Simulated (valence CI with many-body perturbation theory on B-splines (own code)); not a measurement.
# Rg7+ in three bases

Calculated by relativistic CI+MBPT: four valence electrons over a frozen Dirac-Fock core [Rn] 5f14, radial functions for each j: 7 s, 7 p, 8 d, 6 f, 4 g, 1 h, with the one-electron correlation potential Σ1, the two-electron term Σ2, the three-electron term Σ3, Breit, model QED; selected CI, second order for the rest, scaled by the run's own slope (own B-spline code, finite nucleus).

No measured spectrum was set against this ion. As an estimate, terms of the open shell hold to 2 to 4 % of their energy, and close levels can change places; different configurations can be misplaced against each other by 1,000 to 8,000 cm⁻¹. Only levels of the ground parity were solved; by the run's estimate the other parity begins above the list, which can be wrong where configurations are misplaced. The start configuration was taken from a lighter ion of the sequence.

The reference run has the lowest level (6d3/2^4) J=0 and an ionisation energy of 101.529 eV. Its largest variational space holds 20000 state functions.

Levels are named by their leading jj configuration (3d3/2^4 stands for four electrons in 3d with j = 3/2), which in mixed levels can hold well under half, so a name can repeat and another be missing. Letters in brackets count levels of one name in rising energy.

Changed runs:
A. basis 6 s, 6 p, 5 d, 5 f, 1 g
B. basis 5 s, 5 p, 4 d, 4 f

Excitation energies of the reference run in cm⁻¹, and shifts in cm⁻¹:

```
                    Level  Reference       A       B
      (6d3/2^3 6d5/2) J=1      23924    -186    -354
      (6d3/2^3 6d5/2) J=2      34774    -133     +72
      (6d3/2^3 6d5/2) J=4      36350     +42    +683
      (6d3/2^3 6d5/2) J=3      38938     -49    +446
(6d3/2^2 6d5/2^2) J=0 [a]      56864    -182    -294
(6d3/2^2 6d5/2^2) J=2 [a]      58626     -88    +419
(6d3/2^2 6d5/2^2) J=4 [a]      59905    -136    +261
(6d3/2^2 6d5/2^2) J=3 [a]      61233    -126    +424
    (6d3/2^2 6d5/2^2) J=1      65986    -112    +302
    (6d3/2^2 6d5/2^2) J=5      66047    -5.0    +993
    (6d3/2^2 6d5/2^2) J=6      69558     +81   +1364
(6d3/2^2 6d5/2^2) J=2 [b]      71520     -32    +854
   Ionisation energy (eV)    101.529  -0.066  -0.126
```

Run times: 3 timed runs behind this took 70 s to 1.8 min of wall time each, on one thread of Arm Neoverse V2. The hosts were shared with other jobs, which can slow a run.
